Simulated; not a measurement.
Polarisability of neutral fermium, [Rn] 5f12 7s2, at imaginary frequency. Calculated with a radial shooting solver on a logarithmic mesh with Libxc functionals: scalar-relativistic Kohn-Sham, LB94 model potential, spin-unpolarised, spherical densities, finite nucleus; Fermi nuclear charge, rms radius 5.89 fm (estimated from 0.836 A^(1/3) + 0.57 fm). Response by self-consistent Sternheimer equations with the Hartree and adiabatic LDA kernel, the relativistic mass of each level held fixed and spin-orbit coupling left out.

w (hartree),alpha1(iw) (bohr^3)
0.00266,79.45
0.0143,78.97
0.0360,76.40
0.0697,69.23
0.118,56.39
0.186,40.90
0.280,27.33
0.413,17.72
0.605,11.55
0.892,7.601
1.35,4.882
2.12,2.892
3.59,1.468
6.94,0.5610
17.5,0.1241

Static values: alpha1 = 79.47 bohr^3 (11.78 angstrom^3; uncoupled 139.4). C6 = 980.7, triple-dipole C9 = 54060 atomic units. One-pole (London) frequency 4 C6 / (3 alpha1^2) = 0.207 hartree, against 0.279 for minus the highest occupied eigenvalue. Recommended static value: 113 bohr^3 (Schwerdtfeger and Nagle, 2023 table).

Beside tabulated values, note that spin-unpolarised runs miss the spin-polarisation part of the exchange energy of open shells.

Timing: the run behind this needed 2.2 s of wall time on one thread (processor not recorded).
